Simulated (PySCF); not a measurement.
Core levels of Au(CO)Me ([CH3][Au]<-[C-]#[O+], C$_{2}$H$_{3}$AuO)

Geometry:
```json
{"atom": "Au1", "x (Å)": "-0.007", "y (Å)": "-0.002", "z (Å)": "0.605"}
{"atom": "C2", "x (Å)": "-0.069", "y (Å)": "0.039", "z (Å)": "2.568"}
{"atom": "O3", "x (Å)": "-0.105", "y (Å)": "0.062", "z (Å)": "3.698"}
{"atom": "C4", "x (Å)": "0.059", "y (Å)": "-0.044", "z (Å)": "-1.439"}
{"atom": "H5", "x (Å)": "-0.957", "y (Å)": "-0.078", "z (Å)": "-1.867"}
{"atom": "H6", "x (Å)": "0.607", "y (Å)": "-0.930", "z (Å)": "-1.797"}
{"atom": "H7", "x (Å)": "0.564", "y (Å)": "0.852", "z (Å)": "-1.837"}
```

Level of theory for the core levels: PBE0/pcJ-1 (dyall-v2z on Au), no solvent, Gaussian nuclear model, structure from PBE0-D3(BJ)/def2-SVP (PySCF 2.14.0).

Spinor energies are not binding energies: they lack relaxation and carry the functional's self-interaction error, while the splittings of deep shells compare well with spectra.

Problem. List the spinor energies −ε of Au1 between 25 eV and 9 keV with their spin–orbit splittings (spin–orbit X2C-1e with SNSO screening).

Solution. 
```tsv
shell	−ε (eV)	splitting (eV)
3s	3385.1	
3p1/2	3119.7	406.04
3p3/2	2713.7	
3d3/2	2274.6	87.09
3d5/2	2187.5	
4s	745.5	
4p1/2	631.9	97.84
4p3/2	534.1	
4d3/2	348.3	18.45
4d5/2	329.9	
4f5/2	90.01	3.84
4f7/2	86.17	
5s	114.73	
5p1/2	77.35	16.78
5p3/2	60.57
```

Problem. What binding energies does ΔSCF with one localised hole give?

Solution. 
| atom | line | binding energy (eV) | −ε less binding energy (eV) | partner line (eV) |
| --- | --- | --- | --- | --- |
| Au1 | 4f7/2 | 90.92 | -4.74 | 4f5/2 94.75 |

−ε falls short of the binding energy where the functional's self-interaction lifts the orbital by more than relaxation lowers the ion. The partner line adds the orbital splitting. Absolute values are off by a few eV, shifts between compounds are better.

Timing: the PySCF run behind this (7 atoms in its input) took 80 s of wall time on one thread of AMD EPYC 9R45, with a peak memory of 1.5 GiB. The host was shared with other jobs, which can slow a run.
